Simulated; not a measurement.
Reactions of `O=C1C[SiH]1[SiH3]`.

Program: an electronic-structure code. Geometries: PBE0-D4/def2-TZVP. ΔE: electronic, gas phase. CBS: MP2 limit from def2 TZ/QZ plus the TZ coupled-cluster correction, frozen cores. Functionals use def2-TZVPP. Elements past krypton have def2 core potentials. For Ge, In, Sc, Se outer-core shells are correlated without core-valence functions, which leaves a few kJ/mol of doubt a bond. Scalar relativity is left out up to krypton. Each species was taken in one conformer, which may not be the lowest.

| reaction | r2SCAN-D4 (kcal/mol) | B2PLYP (kcal/mol) | PBE0-D4 (kcal/mol) | CCSD/CBS(def2) (kcal/mol) |
| --- | --- | --- | --- | --- |
| `O=C1C[SiH]1[SiH3]` + `[OH][In]([F])[SH]` → `[F][In]([SH])[O][SiH3]` + `O=C1C[SiH2]1` | -17.9 | -21.3 | -15.8 | -21.9 |
| `O=C1C[SiH]1[SiH3]` + `[AlH2][SeH]` → `[AlH2][Se][SiH3]` + `O=C1C[SiH2]1` | -10.7 | -11.8 | -10.4 | -12.8 |
| `O=C1C[SiH]1[SiH3]` + `NC(O)O` → `NC(O)O[SiH3]` + `O=C1C[SiH2]1` | -14.7 | -17.4 | -12.3 | -17.3 |
| `O=C1C[SiH]1[SiH3]` + `[OH][GeH]([F])[F]` → `[F][GeH]([F])[O][SiH3]` + `O=C1C[SiH2]1` | -17.6 | -20.9 | -15.4 | -21.3 |
| `O=C1C[SiH]1[SiH3]` + `N=[C]1[CH2][GeH2]1` → `[SiH3]/N=[C]1/[CH2][GeH2]1` + `O=C1C[SiH2]1` | -8.4 | -10.4 | -6.3 | -9.2 |
| `O=C1C[SiH]1[SiH3]` + `[OH][Sc]([Cl])[Cl]` → `[SiH3][O][Sc]([Cl])[Cl]` + `O=C1C[SiH2]1` | -20.5 | -23.7 | -18.2 | -24.1 |

Q: Give the CCSD(T)/CBS values in the same order. (Best estimate.)

A: The calculation gave: -20.6, -12.4, -16.4, -20.1, -9.1, -23.0 kcal/mol.

Largest T1 diagnostic: 0.017, for `O=C1C[SiH]1[SiH3]`.

Wall times of runs on species here (5 to 12 atoms): PBE0-D4/def2-TZVPP single point (14 runs), 0.85 to 6.5 s each; PBE0-D4/def2-TZVP vibrational analysis (10 runs), 22 s to 4.4 min each. They ran on 2 to 4 threads of various AMD EPYC, Arm Neoverse and Intel Xeon processors (where recorded). Some hosts were shared, so the times are rough. The program was a development build.
